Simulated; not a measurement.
Reactions of C2H6OSi, SMILES `CC[Si]O`.

Program: an electronic-structure code. Geometries: PBE0-D4/def2-TZVP. ΔE: electronic, gas phase. CBS: MP2 limit from def2 TZ/QZ plus the TZ coupled-cluster correction, frozen cores. This one scheme is used for every species. Functionals use def2-TZVPP. For As, Ge, K outer-core shells are correlated without core-valence functions, which leaves a few kJ/mol of doubt a bond. Scalar relativity is left out up to krypton. Each species was taken in one conformer, which may not be the lowest.

```csv
reaction,PBE0-D4 (kcal/mol),ωB97M-V (kcal/mol),HF/CBS(def2) (kcal/mol),CCSD(T)/CBS(def2) (kcal/mol)
`CC[Si]O` + H₂S → `CC[Si]S` + H₂O,3.7,7.0,9.0,5.1
`CC[Si]O` + `N[AsH2]` → `CC[AsH]N` + `O[SiH]`,5.7,5.5,3.7,4.1
`CC[Si]O` + `NB(F)F` → `N[Si]O` + `CCB(F)F`,-2.8,-3.9,-4.8,-3.8
`CC[Si]O` + `N[SiH2][GeH2][SH]` → `CC[Si]N` + `O[SiH2][GeH2][SH]`,-4.3,-3.8,-4.8,-4.4
`CC[Si]O` + `[OH][GeH]([SH])[CH2]F` → `CC[Si]S` + `[OH][GeH]([OH])[CH2]F`,8.9,10.1,8.8,8.9
`CC[Si]O` + `OCCCS` → `O[Si]S` + `CCCCCO`,-29.5,-29.3,-29.5,-29.1
`CC[Si]O` + CH₄ → `C[Si]O` + ethane,-0.2,-0.4,-2.7,-0.3
`CC[Si]O` + `[F][K]` → `CC[Si]F` + `[OH][K]`,12.1,10.5,9.9,9.9
```

Largest T1 diagnostic: 0.016, for `O[SiH]`.

Wall times of runs on species here: PBE0-D4/def2-TZVP vibrational analysis (18 runs), 0.8 s to 6.8 min each. They ran on 2 to 4 threads of various AMD EPYC, Arm Neoverse and Intel Xeon processors (where recorded). Some shared hosts; development build.
